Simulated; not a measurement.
Computed with an electronic-structure code on PBE0-D4/def2-TZVP structures; ΔE is electronic, products minus reactants. CCSD(T)/CBS adds triple-zeta CCSD(T) − MP2 to the extrapolated MP2 energy (def2 sets, frozen cores). This one scheme is used for every species. Functionals use def2-TZVPP. B3LYP here is the variant with VWN-RPA as its local correlation; programs differ in this. Each species was taken in one conformer, which may not be the lowest.

`O[SiH2]C#C[SiH2]F` + `NBO` → `NBO[SiH2]F` + `C#C[SiH2]O`  (ligand exchange at the Si–C bond)

`O[SiH2]C#C[SiH2]F`:

```xyz
11

O     3.026    0.077    0.571
Si    2.050   -0.494   -0.616
C     0.290   -0.101   -0.278
C    -0.877    0.140   -0.041
Si   -2.619    0.547    0.287
F    -3.299   -0.659    1.081
H     2.859   -0.207    1.470
H     2.135   -1.969   -0.755
H     2.468    0.185   -1.860
H    -3.337    0.724   -0.993
H    -2.696    1.757    1.134
```

`NBO`:

```xyz
7

N     0.494   -0.671   -0.669
B    -0.147    0.359    0.025
O    -0.524    0.142    1.325
H     0.690   -1.565   -0.253
H     0.796   -0.577   -1.621
H    -0.356    1.409   -0.522
H    -0.954    0.903    1.714
```

`NBO[SiH2]F`:

Cartesian coordinates in Å:
```
N 0.614 -2.061 0.073
B 0.468 -0.744 -0.353
O -0.390 0.089 0.330
Si -0.731 1.671 0.182
F 0.174 2.504 1.196
H 1.223 -2.713 -0.386
H 0.126 -2.432 0.871
H 1.077 -0.349 -1.308
H -0.425 2.157 -1.182
H -2.138 1.879 0.577
```

`C#C[SiH2]O`:

Cartesian coordinates in Å:
```
C -1.323 -1.369 -1.021
C -0.570 -0.526 -0.600
Si 0.553 0.759 0.055
O 1.244 0.284 1.466
H -1.985 -2.115 -1.398
H -0.250 1.997 0.220
H 1.666 0.981 -0.892
H 0.666 -0.010 2.171
```

(1) Is it downhill or uphill in electronic energy at CCSD(T)/CBS, and by how much? (An estimate is asked.)

(2) What do these levels give: PBE-D4, r2SCAN-D4, B3LYP-D4, ωB97M-V, B2PLYP, PBE0, B3LYP, HF/def2-TZVPP, SCS-MP2/def2-TZVPP, CCSD(T)/def2-TZVPP, MP2/def2-QZVPP, HF/CBS(def2)? (Estimate.)

Largest T1 diagnostic among the species: 0.012.

Answers

(1) Computed: Downhill: ΔE = -75.8 kJ/mol.

(2) Computed: PBE-D4 -61.6, r2SCAN-D4 -71.5, B3LYP-D4 -74.1, ωB97M-V -76.0, B2PLYP -75.1, PBE0 -66.7, B3LYP -73.5, HF/def2-TZVPP -87.6, SCS-MP2/def2-TZVPP -76.0, CCSD(T)/def2-TZVPP -75.4, MP2/def2-QZVPP -74.7, HF/CBS(def2) -89.3 kJ/mol.

From PBE to PBE0 (25 % exact exchange), in def2-TZVPP and without D4, ΔE moves by −5.5 kJ/mol. In def2-TZVPP, CCSD(T) changes the Hartree–Fock value by +12.2 kJ/mol (the triples alone add +2.5 kJ/mol) and MP2 changes it by +13.6 kJ/mol.

Wall-clock times of runs on species here (7 to 11 atoms): PBE-D4/def2-TZVPP single point (4 runs), 1.5 to 2.9 s each on 2 to 4 threads; B3LYP-D4/def2-TZVPP single point (4 runs), 2.6 to 6.5 s each on 2 to 4 threads; CCSD(T)/def2-QZVPP single point, 6.5 s on one NVIDIA H100 GPU, with 2 threads; wB97M-V/def2-TZVPP single point (4 runs), 5 to 14 s each on 2 to 4 threads; PBE0-D4/def2-TZVP relaxation (4 runs), 15 s to 3.4 min each on 2 to 4 threads; PBE0-D4/def2-TZVP vibrational analysis (3 runs), 62 s to 3.1 min each on 2 to 4 threads. They ran on Arm Neoverse V1 or Arm Neoverse V2 (where recorded). Some hosts and some GPUs were shared, and the program was a development build.
